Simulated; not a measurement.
Values are calculated unless marked as measured or tabulated.
Removal energies from the mendelevium ion Md6+, [Rn] 5f9, by Delta-SCF beside the eigenvalue of the level emptied. Level of theory: scalar-relativistic Kohn-Sham, PBEsol, spin-polarised, spherical densities, finite nucleus; Fermi nuclear charge, rms radius of each element as measured or else 0.836 A^(1/3) + 0.57 fm (a radial shooting solver on a logarithmic mesh with Libxc functionals). Open shells are filled with parallel spins first.

removed from         final configuration  Delta-SCF (eV)  -eigenvalue (eV)
5f                              [Rn] 5f8          98.463            88.565
6p                          [Hg] 5f9 6p5          106.90            99.592
6s            [Xe] 4f14 5d10 5f9 6s1 6p6          149.91            141.47
5d             [Xe] 4f14 5d9 5f9 6s2 6p6          240.47            229.28

Cost: 5 timed runs behind this took 0.3 to 0.37 s of wall time each (median 0.34 s), on one thread (processor not recorded).
